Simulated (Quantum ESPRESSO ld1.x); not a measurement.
Fm XXXVIII, configuration [Kr] 4d10 4f14 5s2 5p1. Calculated with ld1.x of Quantum ESPRESSO 7.5: Dirac Kohn-Sham, PBEsol, spin-unpolarised, spherical densities, point nucleus; open shells are shared between the two j in proportion to 2j + 1.

Normalised radial functions P(r) = r R(r) (large component), r in bohr:

r,4p3/2,5s1/2,5p1/2
0.001614,0.0204,0.2867,0.0766
0.002101,0.0325,0.3202,0.0966
0.002714,0.0507,0.3484,0.1219
0.003535,0.0794,0.3675,0.1555
0.004566,0.1212,0.3691,0.1975
0.005945,0.1843,0.3434,0.2520
0.00768,0.2708,0.2813,0.3163
0.00992,0.3867,0.1731,0.3895
0.01292,0.5364,0.0098,0.4663
0.01669,0.6986,-0.1874,0.5251
0.02173,0.8480,-0.3936,0.5393
0.02807,0.9125,-0.5285,0.4676
0.03655,0.8024,-0.5068,0.2644
0.04721,0.4410,-0.2587,-0.0649
0.06147,-0.1955,0.2018,-0.4650
0.07941,-0.8882,0.6426,-0.7273
0.1034,-1.2760,0.7306,-0.6170
0.1336,-0.9239,0.2255,-0.0397
0.1739,0.2258,-0.6469,0.7425
0.2247,1.5067,-1.0688,1.0366
0.2925,2.1157,-0.4291,0.3778
0.3779,1.7324,0.8624,-0.8415
0.4921,0.8830,1.6992,-1.6579
0.6356,0.2790,1.4209,-1.4381
0.8276,0.0455,0.6248,-0.6726
1.069,0.0037,0.1447,-0.1692
1.392,0.0001,0.0139,-0.0182
1.798,0.0000,0.0005,-0.0008

4p3/2: eigenvalue -2488.2 eV, 2 radial nodes at r = 0.0572, 0.166 bohr, <r> = 0.310 bohr, 90 % of the charge inside 0.446 bohr. 5s1/2: eigenvalue -1501.8 eV, 4 radial nodes at r = 0.0131, 0.0553, 0.143, 0.320 bohr, <r> = 0.522 bohr, 90 % of the charge inside 0.728 bohr. 5p1/2: eigenvalue -1416.7 eV, 3 radial nodes at r = 0.0452, 0.135, 0.318 bohr, <r> = 0.530 bohr, 90 % of the charge inside 0.743 bohr.

Cost: the calculation behind this needed 0.72 s on one thread (processor not recorded).
